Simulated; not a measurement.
`[BH2][GeH2][Br]` + `C[SiH3]` → `[BH2][GeH2][CH2][SiH3]` + HBr  (formal exchange of groups at a Ge–Br bond)

Calculated with an electronic-structure code (gas phase, PBE0-D4/def2-TZVP geometries, no zero-point term in ΔE). CBS: MP2 limit from def2 TZ/QZ plus the TZ coupled-cluster correction, frozen cores. This one scheme is used for every species. DFT in def2-TZVPP. B3LYP here is the variant with VWN-RPA as its local correlation; programs differ in this. For Br, Ge outer-core shells are correlated without core-valence functions, which leaves a few kJ/mol of doubt a bond. Scalar relativity is left out up to krypton. Each species was taken in one conformer, which may not be the lowest.

`[BH2][GeH2][Br]`:

Cartesian coordinates in Å:
```
B 0.687 0.831 0.720
Ge -0.276 -0.604 -0.388
Br -2.260 0.212 -1.282
H 1.719 0.546 1.249
H 0.242 1.929 0.843
H 0.558 -1.080 -1.591
H -0.671 -1.834 0.449
```

`C[SiH3]`:

Cartesian coordinates in Å:
```
C -0.467 0.867 -0.074
Si 0.418 -0.776 0.066
H -0.903 1.155 0.885
H -1.271 0.812 -0.811
H 0.224 1.654 -0.383
H 1.512 -0.700 1.072
H 1.014 -1.165 -1.241
H -0.526 -1.847 0.485
```

`[BH2][GeH2][CH2][SiH3]`:

Cartesian coordinates in Å:
```
B 0.554 1.722 -1.436
Ge 1.235 0.527 0.095
C -0.223 -0.255 1.160
Si -1.257 -1.450 0.168
H -0.539 2.205 -1.398
H 1.254 1.986 -2.367
H 2.147 -0.611 -0.408
H 2.106 1.418 1.014
H -0.851 0.564 1.521
H 0.199 -0.759 2.034
H -0.442 -2.629 -0.230
H -2.445 -1.933 0.924
H -1.739 -0.786 -1.077
```

HBr:

Z-matrix (Å, degrees):
```
Br
H 1 1.420
```

```tsv
level	ΔE (kJ/mol)
ωB97M-V	97.9
B2PLYP	102.5
PBE0	102.4
B3LYP	108.1
SCS-MP2/def2-TZVPP	94.9
MP2/def2-QZVPP	92.2
SCS-MP2/def2-QZVPP	95.6
MP2/CBS(def2)	92.8
```

Q: What does CCSD(T)/CBS give? (An estimate is asked.)

A: Computed: +91.0 kJ/mol. The listed levels differ from it by 6.9, 11.5, 11.4, 17.1, 3.9, 1.2, 4.6, 1.8 kJ/mol.

Largest T1 diagnostic among the species: 0.011.

The D4 term adds −7.4 kJ/mol with B3LYP and −4.4 kJ/mol with PBE0; it sums over pairs of atoms, weighted by their polarisabilities, and B3LYP, whose exchange is more repulsive, gets the larger term. In def2-TZVPP, CCSD(T) changes the Hartree–Fock value by −30.9 kJ/mol (the triples alone add −3.1 kJ/mol) and MP2 changes it by −29.2 kJ/mol.

CCSD(T)/CBS has its own doubt, a few kJ/mol and more with outer-core shells, so smaller differences from it don't rank the levels.

Wall times of runs on species here (2 to 13 atoms): PBE0-D4/def2-TZVPP single point (4 runs), 0.5 to 3.7 s each; B97M-V/def2-TZVPP single point (3 runs), 1.4 to 14 s each; wB97M-V/def2-TZVPP single point (4 runs), 1.5 to 15 s each; PBE0-D4/def2-TZVP relaxation (4 runs), 2.5 to 59 s each; MP2/def2-QZVPP single point (2 runs), 25 to 28 s each; CCSD(T)/def2-TZVPP single point (4 runs), 0.89 s to 3.5 min each. They ran on 2 to 4 threads of various AMD EPYC and Arm Neoverse processors. The hosts were shared with other jobs. The program was a development build.
